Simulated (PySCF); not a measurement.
Br2Zn, triplet, at a GFN2-xTB geometry (such geometries of metal compounds can be far from the true shape) (a higher spin typed on purpose: for a closed-shell molecule this is an excited state).

Here is a job for PySCF.
```python
from pyscf import gto, scf, dft

mol = gto.M(
    atom='''
Zn   -0.65103938   -0.87546759   -1.10303552
Br    0.14629806    1.61838306   -0.43563739
Br    0.41173569   -0.86798227    1.38109641
''',
    basis='def2-sv(p)',
    spin=2,
    verbose=4,
)

mf = dft.ROKS(mol)
mf.xc = 'm062x'
mf.kernel()
```

Q: What does this run give for the number of basis functions, Mulliken (on the basis functions themselves) charges in atom order, total energy, <S^2>?

A: 
The number of basis functions is 88 and the Mulliken (on the basis functions themselves) charges in atom order is Zn1 0.49, Br2 -0.24, Br3 -0.24. The total energy is -6926.8938 Eh and the <S^2> is 2.000.

These values belong to the state on which the SCF converged, which isn't shown to be the lowest.

Q: Roughly what does it cost on one core?

A: roughly 13 core-seconds.
